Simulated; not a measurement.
Results at the PBE0-D4/def2-TZVP geometry: HOMO energy (PBE/def2-TZVPP) -6.00 eV; HOMO energy (PBE0/def2-TZVPP) -7.43 eV; HOMO energy (B3LYP/def2-TZVPP) -7.18 eV.

Each molecule was computed in one conformer, which needn't be the lowest.

Q: Which molecule gave them?
A. `C=CBCl`
B. `CB([SiH3])Cl`
C. `OBO`
D. `NB(N)Br`

A: D. The others give `CB([SiH3])Cl`: -6.59, -7.83, -7.63; `OBO`: -7.73, -9.41, -9.14; `C=CBCl`: -7.07, -8.46, -8.22.

B3LYP here is the variant with VWN-RPA as its local correlation; programs differ in this.

Wall times of runs on species here: PBE0-D4/def2-TZVP vibrational analysis (3 runs), 76 s to 7.9 min each. They ran on 2 threads (processor not recorded). Development build of the program.
